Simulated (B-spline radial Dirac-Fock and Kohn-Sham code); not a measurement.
## Auger decay of the M2 hole in Bk⁺

System: Bk⁺ in the configuration [Rn] 5f9 7s1.

The computed values come from a radial finite-basis atomic code: a relativistic independent-particle model: LDA orbitals of the hole state, radiative multipoles to third order, Auger rates from the Coulomb interaction with a continuum orbital, Dirac-Fock energies. Kinetic energies are configuration averages from the vacuum level; the two-hole energies are estimated from single-hole states.

```tsv
transition	kinetic energy (eV)	width (meV)	share (%)
M2-M4N2	162.7	847	5.5
M2-M3N5	204.8	315	2.0
M2-M5N2	387.8	953	6.2
M2-M4N3	481.6	487	3.2
M2-M3N6	592.6	473	3.1
M2-M3N7	609.1	371	2.4
M2-M4N4	776.9	275	1.8
M2-M4N5	832.9	494	3.2
M2-M4N6	1224.4	2690	17.4
M2-M4N7	1237.7	4250	27.6
```

Coster-Kronig rates are the weakest part of this model and often come out 1.5 to 2.5 times too large. The listed channels hold 72 % of the non-radiative rate. Summed by principal shells, of 15.4 eV in all: MMN 76.8 %, MMO 10.1 %, MNN 9.0 %, MNO 2.7 %, MMP 0.9 %, MNP 0.3 %.
